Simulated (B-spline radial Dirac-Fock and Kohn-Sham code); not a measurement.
Mα1 (M5-N7) energies across the elements Hg to Fr

The computed values come from an atomic code on a B-spline grid: Dirac-Fock ΔSCF + Breit + QED. Free neutral atoms. No correlation.

```tsv
Z	element	energy (eV)	wavelength (Å)
80	Hg	2198.2	5.6403
81	Tl	2272.6	5.4556
82	Pb	2348.2	5.2799
83	Bi	2425.2	5.1124
84	Po	2503.3	4.9527
85	At	2582.8	4.8004
86	Rn	2663.5	4.6550
87	Fr	2745.4	4.5160
```

Q: How well does Moseley's law, √E linear in Z, describe these energies?

A: A straight-line fit gives √(E/eV) = 0.7874·(Z − 20.46). The slope squared is 0.0456 Ry, against 0.0486 Ry for a hydrogen-like ion. The residuals, fit less computed, are Hg -0.1, Tl 0.0, Pb 0.0, Bi 0.0, Po 0.0, At 0.0, Rn 0.0, Fr -0.1 eV.
